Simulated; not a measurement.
Coulomb parameter of the 5f shell of the einsteinium ion Es3+ in the model configuration [Rn] 5f9 7s1, as a second difference U = [E(n + 0.5) + E(n - 0.5) - 2 E(n)] / (0.5)^2 with all orbitals relaxed. "Bare": the charge of the atom changes with n. "Screened": the 7s shell takes up the change at fixed total charge, which measures U(5f,5f) + U(7s,7s) - 2 U(5f,7s). Method: scalar-relativistic Kohn-Sham, r2SCAN, spin-unpolarised, spherical densities, finite nucleus; meta-GGA in the generalised Kohn-Sham scheme; Fermi nuclear charge, rms radius 5.85 fm (estimated from 0.836 A^(1/3) + 0.57 fm); computed with a radial shooting solver on a logarithmic mesh with Libxc functionals.

[
 {"case": "start", "configuration": "[Rn] 5f9 7s1", "E - E(n) (eV)": "0.000"},
 {"case": "bare +0.5", "configuration": "[Rn] 5f9.5 7s1", "E - E(n) (eV)": "-18.391"},
 {"case": "bare -0.5", "configuration": "[Rn] 5f8.5 7s1", "E - E(n) (eV)": "22.465"},
 {"case": "screened +0.5", "configuration": "[Rn] 5f9.5 7s0.5", "E - E(n) (eV)": "-6.929"},
 {"case": "screened -0.5", "configuration": "[Rn] 5f8.5 7s1.5", "E - E(n) (eV)": "8.055"}
]

U(bare) = 16.294 eV, U(screened by 7s) = 4.506 eV, against the Slater integral F0(5f,5f) = 23.453 eV with frozen orbitals.

Timing: 5 timed runs behind this took 0.11 to 0.12 s of wall time each (median 0.12 s), on one thread (processor not recorded).
